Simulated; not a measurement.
BMe2(trop) (C9H11BO2), relaxed as a singlet with RKS PBE-D4/def2-SVP, starting from the GFN2-xTB geometry. Force threshold 0.03 eV/Å.

Start:

Cartesian coordinates in Å:
```
B -1.295 1.273 0.315
C -1.408 2.062 1.729
H -0.649 1.732 2.437
H -2.379 1.900 2.186
H -1.282 3.131 1.585
C -2.400 1.677 -0.804
H -2.260 1.120 -1.729
H -2.338 2.735 -1.042
H -3.405 1.475 -0.445
O -1.313 -0.249 0.554
C -0.194 -0.761 0.193
C 0.055 -2.135 0.309
C 1.200 -2.819 -0.038
C 2.389 -2.346 -0.582
C 2.731 -1.042 -0.919
C 1.997 0.120 -0.806
C 0.694 0.270 -0.314
O 0.123 1.417 -0.263
H -0.768 -2.704 0.722
H 1.169 -3.888 0.142
H 3.149 -3.093 -0.767
H 3.725 -0.919 -1.333
H 2.460 1.042 -1.132
```

Problem. Estimate the energy that the relaxation releases and the steps that it takes.

Solution. 16.3 kJ/mol, in 5 steps; 19 s on 4 threads of Arm Neoverse V1 on a shared host. No frequencies were taken in this run, so the end may be a saddle point.

Problem. Does the start keep its bonding and symmetry?

Solution. By distances, no bond broke or formed. The bond that changes most is B1–O18, from 1.54 to 1.57 Å (atoms count from 1). Point group C2v at the start, C2v at the end, both within 0.05 Å.

Problem. Predict the relaxed structure.

Solution. 
| atom | x (Å) | y (Å) | z (Å) |
| --- | --- | --- | --- |
| B1 | -1.332 | 1.308 | 0.324 |
| C2 | -1.414 | 2.073 | 1.734 |
| H3 | -0.629 | 1.745 | 2.449 |
| H4 | -2.399 | 1.903 | 2.217 |
| H5 | -1.304 | 3.168 | 1.594 |
| C6 | -2.412 | 1.685 | -0.804 |
| H7 | -2.274 | 1.106 | -1.743 |
| H8 | -2.351 | 2.763 | -1.062 |
| H9 | -3.443 | 1.494 | -0.440 |
| O10 | -1.330 | -0.242 | 0.560 |
| C11 | -0.201 | -0.763 | 0.196 |
| C12 | 0.052 | -2.149 | 0.308 |
| C13 | 1.212 | -2.846 | -0.042 |
| C14 | 2.419 | -2.376 | -0.588 |
| C15 | 2.758 | -1.053 | -0.924 |
| C16 | 2.011 | 0.123 | -0.810 |
| C17 | 0.696 | 0.277 | -0.316 |
| O18 | 0.116 | 1.435 | -0.264 |
| H19 | -0.788 | -2.725 | 0.727 |
| H20 | 1.170 | -3.933 | 0.141 |
| H21 | 3.193 | -3.136 | -0.777 |
| H22 | 3.770 | -0.919 | -1.342 |
| H23 | 2.480 | 1.064 | -1.138 |
Bond lengths: 7 × C–C 1.40 to 1.47 Å; 2 × B–C 1.61 Å; 2 × B–O 1.57 Å; 2 × C–O 1.30 Å; 11 × C–H 1.10 to 1.11 Å.
